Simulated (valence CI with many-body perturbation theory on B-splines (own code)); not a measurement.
Results of a calculation; reference values are marked as such.
# Rn⁷²⁺: magnetic and hyperfine properties of the levels

Method: relativistic CI+MBPT: four valence electrons over a frozen Dirac-Fock core [Ne], a basis of 11 s, 11 p, 9 d, 7 f, 5 g, 2 h, 1 i functions for each j, with the one-electron correlation potential Σ1, the two-electron term Σ2, the three-electron term Σ3, Breit, model QED; selected CI, second order for the rest (own B-spline code, finite nucleus).

No measured spectrum was set against this ion. As an estimate, large intervals hold to a few tenths of a per cent, small ones and those within an open d or f shell to about a per cent.

A/g_I is the dipole constant over the nuclear g factor μ/I (μ in nuclear magnetons, uniformly magnetised nucleus), B/Q the quadrupole constant per barn. Both hold the static response of the core; the bare values leave it out. Large factors of s and p1/2 electrons are usually good to 5 to 10 %; those of open d and f shells near neutrality can be off by tens of per cent, and small factors of p3/2, d and f electrons come from cancelling terms and can be off by a factor of two or in sign, in half-filled shells by more. B is blank for J = 1/2, where it vanishes, and for nearly pure S terms. Energies count from the lowest level. Levels with J = 0 are left out.

Levels are named by their leading jj configuration (3d3/2^4 stands for four electrons in 3d with j = 3/2), which in mixed levels can hold well under half, so a name can repeat and another be missing. Letters in brackets count levels of one name in rising energy.

| Level | E (eV) | g | A/g_I (MHz) | A/g_I bare | B/Q (MHz/b) | B/Q bare |
| --- | --- | --- | --- | --- | --- | --- |
| (3s^2 3p1/2 3p3/2) J=1 | 731.7 | 1.484 | -605000 | -590000 | 381000 | 377000 |
| (3s^2 3p1/2 3p3/2) J=2 | 742.5 | 1.151 | 1340000 | 1320000 | 726000 | 718000 |
| (3s 3p1/2^2 3p3/2) J=2 | 949.1 | 1.497 | 3270000 | 3220000 | 725000 | 717000 |
| (3s 3p1/2^2 3p3/2) J=1 | 979.8 | 1.045 | -2220000 | -2170000 | 356000 | 353000 |
| (3s^2 3p1/2 3d3/2) J=2 | 997.9 | 0.749 | 1230000 | 1210000 | 157000 | 160000 |
| (3s^2 3p1/2 3d3/2) J=1 | 1055.3 | 0.890 | -1220000 | -1190000 | 140000 | 141000 |
| (3s^2 3p1/2 3d5/2) J=2 | 1185.2 | 1.275 | -562000 | -547000 | 117000 | 120000 |
| (3s^2 3p1/2 3d5/2) J=3 | 1187.5 | 1.095 | 771000 | 763000 | 128000 | 131000 |
| (3s 3p1/2^2 3d3/2) J=1 | 1220.9 | 0.455 | -2810000 | -2750000 | 66800 | 68500 |
| (3s 3p1/2^2 3d3/2) J=2 | 1230.1 | 1.105 | 3180000 | 3130000 | 130000 | 133000 |
| (3s 3p1/2^2 3d5/2) J=3 | 1402.5 | 1.329 | 2100000 | 2070000 | 124000 | 127000 |
| (3s 3p1/2^2 3d5/2) J=2 | 1419.6 | 1.030 | -1930000 | -1880000 | 99800 | 103000 |
| (3s^2 3p3/2^2) J=2 | 1483.3 | 1.309 | 373000 | 371000 | 35300 | 34900 |
| (3s 3p1/2 3p3/2^2) J=2 [a] | 1667.5 | 1.523 | 2000000 | 1970000 | 100000 | 98900 |
| (3s 3p1/2 3p3/2^2) J=3 | 1691.1 | 1.306 | 2880000 | 2830000 | 30700 | 30500 |
| (3s 3p1/2 3p3/2^2) J=2 [b] | 1719.8 | 1.088 | 368000 | 368000 | -20400 | -19900 |
| (3s 3p1/2 3p3/2^2) J=1 [a] | 1722.0 | 1.257 | 2020000 | 1990000 | -502000 | -497000 |
| (3s 3p1/2 3p3/2^2) J=1 [b] | 1737.0 | 1.324 | 2370000 | 2340000 | 427000 | 422000 |
| (3s^2 3p3/2 3d3/2) J=3 | 1774.8 | 1.067 | 370000 | 371000 | 853000 | 848000 |
| (3s^2 3p3/2 3d3/2) J=1 | 1784.2 | 1.115 | 480000 | 478000 | -382000 | -379000 |
| (3s^2 3p3/2 3d3/2) J=2 | 1784.8 | 1.052 | -45400 | -37000 | -46900 | -46400 |
| (3s^2 3p3/2 3d5/2) J=4 | 1908.9 | 1.232 | 187000 | 189000 | 925000 | 919000 |
| (3s 3p1/2 3p3/2 3d3/2) J=2 [a] | 1918.1 | 1.125 | 787000 | 780000 | -36400 | -36000 |
| (3s^2 3p3/2 3d5/2) J=2 | 1921.7 | 1.211 | 118000 | 122000 | -493000 | -487000 |
| (3s 3p1/2 3p3/2 3d3/2) J=1 [a] | 1927.7 | 1.107 | 1110000 | 1100000 | -345000 | -343000 |
| (3s 3p1/2 3p3/2 3d3/2) J=3 [a] | 1934.7 | 1.114 | 1850000 | 1830000 | 281000 | 279000 |
| (3s^2 3p3/2 3d5/2) J=3 | 1946.5 | 1.205 | 203000 | 205000 | -50800 | -47300 |
| (3p1/2^2 3p3/2^2) J=2 | 1947.0 | 1.217 | 1220000 | 1210000 | -50600 | -50900 |
| (3s 3p1/2 3p3/2 3d3/2) J=4 | 1956.0 | 1.136 | 2250000 | 2220000 | 784000 | 779000 |
| (3s^2 3p3/2 3d5/2) J=1 | 1959.8 | 1.069 | -65000 | -57500 | 124000 | 124000 |
| (3s 3p1/2 3p3/2 3d3/2) J=2 [b] | 1972.1 | 0.906 | 1460000 | 1440000 | -266000 | -262000 |
| (3s 3p1/2 3p3/2 3d3/2) J=3 [b] | 1981.6 | 1.206 | 1820000 | 1800000 | 642000 | 636000 |
| (3s 3p1/2 3p3/2 3d3/2) J=1 [b] | 1987.1 | 1.608 | 4690000 | 4610000 | 266000 | 264000 |
| (3s 3p1/2 3p3/2 3d3/2) J=3 [c] | 1991.6 | 0.973 | 431000 | 430000 | 632000 | 629000 |

Run time: the calculation behind this took 3.4 min on one thread of Arm Neoverse V1. The host was shared with other jobs, which can slow a run.
